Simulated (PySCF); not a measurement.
Geometry (Å), X unknown:
```json
{"atom": "X1", "x": "0.03", "y": "0.01", "z": "0.00"}
{"atom": "N2", "x": "1.95", "y": "0.57", "z": "0.06"}
{"atom": "C3", "x": "3.09", "y": "0.16", "z": "0.06"}
{"atom": "O4", "x": "4.20", "y": "-0.17", "z": "0.07"}
{"atom": "N5", "x": "-1.43", "y": "1.38", "z": "-0.03"}
{"atom": "C6", "x": "-1.70", "y": "2.56", "z": "-0.03"}
{"atom": "O7", "x": "-2.02", "y": "3.68", "z": "-0.02"}
{"atom": "N8", "x": "-0.46", "y": "-1.94", "z": "-0.01"}
{"atom": "C9", "x": "-1.36", "y": "-2.74", "z": "-0.03"}
{"atom": "O10", "x": "-2.18", "y": "-3.57", "z": "-0.05"}
```

Total charge 0, multiplicity 1, PBE0-D3(BJ)/def2-SVP geometry.

GIAO shieldings of the other atoms, PBE0, x2c-TZVPall-2c with free s on X and pcSseg-1 elsewhere, two-component X2C with screened spin–orbit coupling, gas phase (PySCF).

```tsv
atoms	spin-free (ppm)	with spin–orbit (ppm)
O4/O7/O10	185.0	186.1
N2/N5/N8	222.9	214.7
C3/C6/C9	50.2	49.2
```

The difference holds spin–orbit coupling.

What is X, and roughly what is its own shielding with spin–orbit coupling?

Results:

X is indium (In); σ = 4063 ppm at X1. The compound is In(NCO)3 (SMILES O=C=[N][In]([N]=C=O)[N]=C=O).

Of two timed runs behind this (inputs of 10 atoms), the shorter took 1.7 min of wall time and the longer 5.2 min, on one thread of Arm Neoverse V2. The hosts were shared, so the times are rough.
